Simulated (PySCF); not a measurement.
Ionisation energy of Hs⁷⁷⁺ by level of theory

Hs⁷⁷⁺ [Ar] 3d10 4s2 4p1 [4p1/2^1, M_J = 1/2] → Hs⁷⁸⁺ [Ar] 3d10 4s2, as a difference of total energies. Calculation: PySCF 2.14, in an uncontracted even-tempered set (15 s from 17 bohr⁻², ratio 2.8; 14 p from 22 bohr⁻², ratio 2.8; 8 d from 40 bohr⁻², ratio 2.8; 4 f from 88 bohr⁻², ratio 3); the two-component X2C-1e Hamiltonian. Correlated levels: [Ne] frozen; the 60 highest virtual spinors dropped. "Screened" scales the spin-orbit matrix elements by Boettger's factors to mimic the two-electron term; Breit and QED terms are absent.

```
                    method  ionisation energy (eV)
           GHF (spin-free)                  6348.4
          GMP2 (spin-free)                  6349.3
 GHF (screened spin-orbit)                  6928.4
GMP2 (screened spin-orbit)                  6928.8
```

Breit and QED terms and the two-electron picture change are absent.

The spin-free rows lack the spin-orbit shift.

For comparison: 6950 ± 120 eV (theoretical estimate listed by NIST; NIST Atomic Spectra Database, ionization energies).
